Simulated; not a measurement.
Species: B+. Configuration: [He] 2s2 (the NIST ground configuration).

Method: non-relativistic Kohn-Sham, PBE, spin-polarised, spherical densities, point nucleus; computed with a radial shooting solver on a logarithmic mesh with Libxc functionals.

Energy parts (eV):
total: -661.058
kinetic: 658.894
electron-nucleus: -1485.228
Hartree: 261.661
exchange-correlation: -96.385

Orbitals (lengths in bohr, moments of r in powers of bohr; <r^-3> diverges for s and p1/2; r(max) is where P^2 peaks):
orbital  occ.  eigenvalue (eV)  r(max)     <r>  <r^-3>
1s          2        -193.5739  0.2105  0.3293       -
2s          2         -19.5054   1.447   1.780       -

The highest occupied level is 2s at -19.505 eV. Virial ratio -V/T = 2.00328. For comparison, the ionisation energy in NIST's Atomic Spectra Database is 25.155 eV (measured). In exact Kohn-Sham theory the highest level is minus the ionisation energy, but local and semilocal functionals leave it too shallow, through self-interaction and a potential that decays too fast; potentials with the right tail come closer.

The run behind this needed 0.05 s of wall time on one thread (processor not recorded).
